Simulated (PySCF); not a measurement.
Broadened absorption spectrum of cyclo-(Me2SnNH)2

Compound: cyclo-(Me2SnNH)2, C4H14N2Sn2.
Bonds: Sn1–C2, Sn1–C3, Sn1–N4, Sn1–N8, N4–Sn5, Sn5–C6, Sn5–C7, Sn5–N8. Hydrogens: H9, H10, H11 on C2; H12, H13, H14 on C3; H15 on N4; H16, H17, H18 on C6; H19, H20, H21 on C7; H22 on N8.

Level of theory: TDDFT wB97X-D/def2-SVPD, vertical, gas phase, core orbitals frozen in the response, def2 core potentials past Kr in PySCF 2.14.0, density-fitted response routines. Isolated species at its PBE0-D3(BJ)/def2-SVP geometry (one conformer only). Spin–orbit coupling is left out.

Broadening: Gaussians 0.3 eV wide at half height, area fixed by f = 4.319×10⁻⁹ ∫ε dν̃. The cross-section is σ = 3.8235×10⁻²¹ ε cm², given in Mb (10⁻¹⁸ cm²). The width is an assumption, not a result. The curve ends short of the highest state used, and states not computed would add to its high-energy end.

```json
{"λ (nm)": "192.6", "σ (Mb)": "0.16"}
{"λ (nm)": "195.9", "σ (Mb)": "0.13"}
{"λ (nm)": "199.3", "σ (Mb)": "0.95"}
{"λ (nm)": "202.6", "σ (Mb)": "3.72"}
{"λ (nm)": "205.9", "σ (Mb)": "7.72"}
{"λ (nm)": "209.3", "σ (Mb)": "8.94"}
{"λ (nm)": "212.6", "σ (Mb)": "6.02"}
{"λ (nm)": "215.9", "σ (Mb)": "2.53"}
{"λ (nm)": "219.3", "σ (Mb)": "0.91"}
{"λ (nm)": "222.6", "σ (Mb)": "1.90"}
{"λ (nm)": "226.0", "σ (Mb)": "7.93"}
{"λ (nm)": "229.3", "σ (Mb)": "21.72"}
{"λ (nm)": "232.6", "σ (Mb)": "40.08"}
{"λ (nm)": "236.0", "σ (Mb)": "51.49"}
{"λ (nm)": "239.3", "σ (Mb)": "46.76"}
{"λ (nm)": "242.6", "σ (Mb)": "31.25"}
{"λ (nm)": "246.0", "σ (Mb)": "15.38"}
{"λ (nm)": "249.3", "σ (Mb)": "5.96"}
{"λ (nm)": "252.7", "σ (Mb)": "1.77"}
{"λ (nm)": "256.0", "σ (Mb)": "0.44"}
{"λ (nm)": "259.3", "σ (Mb)": "0.09"}
{"λ (nm)": "262.7", "σ (Mb)": "0.02"}
{"λ (nm)": "266.0", "σ (Mb)": "0.00"}
{"λ (nm)": "269.3", "σ (Mb)": "0.00"}
```

(1) Where are the band maxima, and which computed states make them?

(2) On this curve, what absorbance would a 10⁻⁵ mol/L sample give at 248 nm over a 1 cm path?

(3) Coming from long wavelengths, where does ε first pass 100 L mol⁻¹ cm⁻¹?

(4) Does any computed singlet lie in the visible range?

Answers

(1) 237 nm (5.24 eV), ε about 14000, made up of S2 (100%); 208 nm (5.95 eV), ε about 2400, made up of S3 (76%) and S4 (24%) (ε in L mol⁻¹ cm⁻¹; maxima over ε = 5, shares over 10%). At its high-energy end, 6.44 eV, the curve is still rising (ε about 43, from S6, S7 and S9). The states used: S1 5.05 eV (f 0.0003); S2 5.24 eV (f 0.151); S3 5.94 eV (f 0.020); S4 5.97 eV (f 0.0064); S5 6.42 eV (f 0.0000); S6 6.60 eV (f 0.0001); S7 6.73 eV (f 0.0040); S8 6.93 eV (f 0.031); S9 6.97 eV (f 0.556); S10 7.04 eV (f 0.0000).

(2) 248 nm is 4.999 eV, where ε is about 2300 L mol⁻¹ cm⁻¹, so A = ε c l ≈ 0.023 (Beer–Lambert, with the gas-phase spectrum and the assumed width).

(3) At about 256 nm (4.84 eV), 0.21 eV below S1.

(4) No computed singlet lies in the visible range (380 to 750 nm); the lowest, at 245 nm, stands 1.79 eV above its violet end (3.26 eV).

The run took 1.7 min (with the writing of density and orbital grids) on one thread of an AMD EPYC 9R45 (shared host), and the process peaked at 1.7 GiB of memory.
